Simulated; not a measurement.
Results of the Gaussian-basis code of the program.

A structure relaxed at PBE0-D4/def2-TZVP, charge 0, multiplicity 1:

| atom | x (Å) | y (Å) | z (Å) |
| --- | --- | --- | --- |
| C1 | -1.7201 | 0.3142 | 1.5190 |
| O2 | -0.3552 | 0.6040 | 1.2205 |
| Al3 | 0.5990 | 0.1454 | -0.4700 |
| C4 | -0.8333 | -0.5546 | -1.6179 |
| C5 | 2.1128 | -1.0020 | 0.0203 |
| O6 | 0.8948 | 1.8700 | -0.5738 |
| H7 | -1.9775 | 0.7289 | 2.4944 |
| H8 | -2.3835 | 0.7114 | 0.7490 |
| H9 | -1.8160 | -0.7689 | 1.5509 |
| H10 | -0.1967 | 1.5599 | 1.1303 |
| H11 | -1.2860 | -1.4721 | -1.2254 |
| H12 | -0.4380 | -0.8094 | -2.6075 |
| H13 | -1.6394 | 0.1681 | -1.7823 |
| H14 | 1.7825 | -1.9913 | 0.3550 |
| H15 | 2.7821 | -1.1715 | -0.8306 |
| H16 | 2.7192 | -0.5727 | 0.8241 |
| H17 | 1.7552 | 2.2406 | -0.7560 |

Task: Give its formula and SMILES.

Result: C3H11AlO2, `C[OH+][Al-]([CH3])([CH3])[OH]`.

Task: Point group (tolerance 0.08 Å, 0.16 Å for H)?

Result: C1.

Task: Summarise the bond lengths by kind.

Result: 1 × C–O 1.427 Å; 9 × C–H 1.088 to 1.096 Å; 2 × Al–O 1.753 to 1.995 Å; 2 × H–O 0.954 to 0.973 Å; 2 × Al–C 1.962 to 1.964 Å.

Wall time of a run on this molecule (17 atoms): PBE0-D4/def2-TZVP relaxation, 68 s. It ran on 4 threads of Arm Neoverse V2. The host was shared, and the program was a development build.
